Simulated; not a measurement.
Reactions of C₂H₇InO₂S, SMILES `C[O][In]([SH])[O]C`.

Computed with an electronic-structure code on PBE0-D4/def2-TZVP structures; ΔE is electronic, products minus reactants. CCSD(T)/CBS is the MP2 limit (def2-TZVPP, def2-QZVPP) plus CCSD(T) − MP2 in def2-TZVPP, frozen cores. This one scheme is used for every species, atoms too. DFT in def2-TZVPP. No spin–orbit coupling; open shells (•) take unrestricted orbitals. Spin–orbit coupling would lower the free atoms: a little for C, O, S; strongly for In. def2 core potentials past Kr. For In outer-core shells are correlated without core-valence functions, so the limit isn't a true one: a few kJ/mol of doubt a bond, and 10 to 20 or more in all where bonds break to atoms. One conformer a species, not always the lowest.

```json
{"reaction": "`C[O][In]([SH])[O]C` + CH₄ → `C[O][In]([CH3])[SH]` + CH₃OH", "CCSD(T)/CBS(def2) (kcal/mol)": "8.2"}
{"reaction": "`C[O][In]([SH])[O]C` + H–F → `C[O][In]([F])[SH]` + CH₃OH", "CCSD(T)/CBS(def2) (kcal/mol)": "?"}
{"reaction": "`C[O][In]([SH])[O]C` → 2 C• + 7 H• + In• + 2 O• + S•", "CCSD(T)/CBS(def2) (kcal/mol)": "1082.0"}
{"reaction": "`C[O][In]([SH])[O]C` + NH₃ → `C[O][In]([NH2])[SH]` + CH₃OH", "CCSD(T)/CBS(def2) (kcal/mol)": "2.7"}
```

Problem. Fill in the missing values. (Estimate.)

Solution. The calculation gave: `C[O][In]([SH])[O]C` + H–F → `C[O][In]([F])[SH]` + CH₃OH: -7.8 kcal/mol.

Largest T1 diagnostic: 0.016, for `C[O][In]([F])[SH]`.

Wall times of runs on species here (2 to 13 atoms): PBE0-D4/def2-TZVPP single point (8 runs), 0.15 to 8.5 s each on 2 to 4 threads, plus one NVIDIA H100 GPU for 2 of the runs; PBE0-D4/def2-TZVP vibrational analysis (8 runs), 1.2 s to 6.7 min each on 2 to 4 threads, plus one NVIDIA H100 GPU for 2 of the runs. They ran on AMD EPYC 7R13 or Intel Xeon at 2.8 GHz (where recorded). Some hosts and some GPUs were shared with other jobs. The program was a development build.
